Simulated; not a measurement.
Reactions of `[NH2][In]([NH2])[SH]`.

Gas-phase electronic energies from the program, PBE0-D4/def2-TZVP geometries. CCSD(T)/CBS is the MP2 limit (def2-TZVPP, def2-QZVPP) plus CCSD(T) − MP2 in def2-TZVPP, frozen cores. This one scheme is used for every species. Double bonds are as drawn, so ΔE can hold a change between cis and trans. Elements past krypton have def2 core potentials. For Br, Ga, In outer-core shells are correlated without core-valence functions, which leaves a few kJ/mol of doubt a bond. Scalar relativity is left out up to krypton. One conformer a species, not always the lowest.

**Question.** Order these by ΔE at CCSD(T)/CBS, lowest first. (Best estimate.)
A. `[NH2][In]([NH2])[SH]` + `CCCCCC(C)C` → `C[CH](C)[In]([NH2])[NH2]` + `CCCCCS`
B. `[NH2][In]([NH2])[SH]` + `C[CH2][GaH][CH3]` → `C[CH2][In]([NH2])[SH]` + `[CH3][GaH][NH2]`
C. `[NH2][In]([NH2])[SH]` + `[NH2][Ga]([NH2])[SH]` → `[NH2][In]([SH])[SH]` + `[NH2][Ga]([NH2])[NH2]`
D. `[NH2][In]([NH2])[SH]` + `[SiH3][O][Al]([Cl])[Cl]` → `[NH2][In]([SH])[O][SiH3]` + `[NH2][Al]([Cl])[Cl]`
E. `[NH2][In]([NH2])[SH]` + `C[CH2][In]([F])[Cl]` → `[NH2][In]([F])[SH]` + `C[CH2][In]([NH2])[Cl]`
F. `[NH2][In]([NH2])[SH]` + ethane → `C[CH2][In]([NH2])[SH]` + NH₃
G. `[NH2][In]([NH2])[SH]` + `C/C=C(\O)Br` → `[NH2][In]([SH])[Br]` + `C/C=C(\N)O`
H. `[NH2][In]([NH2])[SH]` + `S[SiH](Cl)CCl` → `[NH2][In]([SH])[SH]` + `N[SiH](Cl)CCl`

**Answer.** G (-1.49 eV), H (-0.89 eV), B (-0.51 eV), C (-0.27 eV), E (-0.08 eV), D (+0.17 eV), F (+0.27 eV), A (+1.39 eV).

Largest T1 diagnostic: 0.015, for `[NH2][In]([F])[SH]`.

Wall-clock times of runs on species here (4 to 26 atoms): PBE0-D4/def2-TZVPP single point (23 runs), 0.46 to 23 s each on 2 to 6 threads, plus one NVIDIA H100 GPU for 5 of the runs; PBE0-D4/def2-TZVP vibrational analysis (14 runs), 7.5 s to 3.2 min each on 2 to 4 threads, plus one NVIDIA H100 GPU for one of the runs. They ran on various AMD EPYC and Arm Neoverse processors (where recorded). Some hosts and some GPUs were shared, and the program was a development build.
